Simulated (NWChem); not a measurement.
System: BH₄SCl; SMILES of its parts BCl.S

NWChem input:

```
start job
memory heap 200 mb stack 900 mb global 1100 mb
geometry units angstroms noautoz
  B      0.983435     0.233393     0.000000
  H      1.604560     0.081022    -1.030919
  H      1.604560     0.081022     1.030919
  Cl    -0.184700     1.633907     0.000000
  S     -0.115163    -1.485054     0.000000
  H     -1.009232    -1.208870     0.978620
  H     -1.009232    -1.208870    -0.978620
end
basis spherical
  B library 6-31+g*
  H library 6-31+g*
  Cl library 6-31+g*
  S library 6-31+g*
end
dft
  xc hfexch
  iterations 150
  vectors input atomic output neutral.movecs
end
task dft energy
charge 1
dft
  odft
  mult 2
  vectors input atomic output cation.movecs
end
task dft energy
charge -1
dft
  odft
  mult 2
  vectors input atomic output anion.movecs
end
task dft energy
```

Output (shortened):

```
             Northwest Computational Chemistry Package (NWChem) 7.3.0
             --------------------------------------------------------

 CS  symmetry detected

                             Geometry "geometry" -> ""
                             -------------------------

 Output coordinates in angstroms (scale by  1.889725989 to convert to a.u.)

  No.       Tag          Charge          X              Y              Z
 ---- ---------------- ---------- -------------- -------------- --------------
    1 B                    5.0000     0.95671496     0.16327740     0.00000000
    2 H                    1.0000     1.57777152     0.01062769    -1.03091900
    3 H                    1.0000     1.57777152     0.01062769     1.03091900
    4 Cl                  17.0000    -0.21079144     1.56431546     0.00000000
    5 S                   16.0000    -0.14265408    -1.55467643     0.00000000
    6 H                    1.0000    -1.03659905    -1.27809124     0.97862000
    7 H                    1.0000    -1.03659905    -1.27809124    -0.97862000

 Effective nuclear repulsion energy (a.u.)     131.0040399216

      Symmetry information
      --------------------

 Group name             Cs
 Group number              2
 Group order               2
 No. of unique centers     5

  xc_inp: hfexch multiplicative factor not found.

                                 NWChem DFT Module
                                 -----------------

 Summary of "ao basis" -> "ao basis" (spherical)
 ------------------------------------------------------------------------------
       Tag                 Description            Shells   Functions and Types
 ---------------- ------------------------------  ------  ---------------------
 B                          6-31+g*                  8       18   4s3p1d
 H                          6-31+g*                  2        2   2s
 Cl                         6-31+g*                 10       22   5s4p1d
 S                          6-31+g*                 10       22   5s4p1d

      Symmetry analysis of basis
      --------------------------

        a'         49
        a"         21

            General Information
            -------------------
          SCF calculation type: DFT
          Wavefunction type:  closed shell.
          No. of atoms     :     7
          No. of electrons :    42
           Alpha electrons :    21
            Beta electrons :    21
          Charge           :     0
          Spin multiplicity:     1
          Use of symmetry is: on ; symmetry adaption is: on
          Maximum number of iterations: 150
          AO basis - number of functions:    70
                     number of shells:    36
          Convergence on energy requested:  1.00D-06
          Convergence on density requested:  1.00D-05
          Convergence on gradient requested:  5.00D-04

              XC Information
              --------------
                     Hartree-Fock (Exact) Exchange  1.000

      Superposition of Atomic Density Guess
      -------------------------------------

 Sum of atomic energies:        -883.43032301

      Non-variational initial energy
      ------------------------------

 Total energy =    -884.400069
 1-e energy   =   -1479.408533
 2-e energy   =     464.004424
 HOMO         =      -0.340713
 LUMO         =       0.039235

      Symmetry analysis of molecular orbitals - initial
      -------------------------------------------------

  Numbering of irreducible representations:

     1 a'          2 a"

  Orbital symmetries:

     1 a'          2 a'          3 a'          4 a'          5 a'
     6 a'          7 a"          8 a'          9 a"         10 a'
    11 a'         12 a'         13 a'         14 a'         15 a"
    16 a'         17 a'         18 a"         19 a'         20 a"
    21 a'         22 a'         23 a'         24 a'         25 a"
    26 a"         27 a'         28 a'         29 a"         30 a'
    31 a'

   convergence    iter        energy       DeltaE   RMS-Dens  Diis-err
 ---------------- ----- ----------------- --------- --------- ---------
 d= 0,ls=0.0,diis     1   -883.9598999925 -1.01D+03  9.45D-03  2.14D-01
 d= 0,ls=0.0,diis     2   -884.0058623389 -4.60D-02  2.82D-03  2.08D-02
 d= 0,ls=0.0,diis     3   -884.0097832524 -3.92D-03  1.20D-03  1.97D-03
 d= 0,ls=0.0,diis     4   -884.0103410067 -5.58D-04  2.59D-04  9.87D-05
 d= 0,ls=0.0,diis     5   -884.0103683675 -2.74D-05  9.80D-05  7.27D-06
  Resetting Diis
 d= 0,ls=0.0,diis     6   -884.0103708989 -2.53D-06  2.20D-05  4.58D-07
 d= 0,ls=0.0,diis     7   -884.0103710576 -1.59D-07  4.72D-06  3.70D-08

         Total DFT energy =     -884.010371057568
      One electron energy =    -1481.041038968560
           Coulomb energy =      523.939742140958
    Exchange-Corr. energy =      -57.913114151532
 Nuclear repulsion energy =      131.004039921566

 Numeric. integr. density =        0.000000000000

                  Occupations of the irreducible representations
                  ----------------------------------------------

                     irrep           alpha         beta
                     --------     --------     --------
                     a'               16.0         16.0
                     a"                5.0          5.0

                       DFT Final Molecular Orbital Analysis
                       ------------------------------------

[...]
```

Level: Hartree-Fock/6-31+G* (spherical d), vertical spin-unrestricted ions. Coordinates come from a PBE0/def2-SVP optimisation.
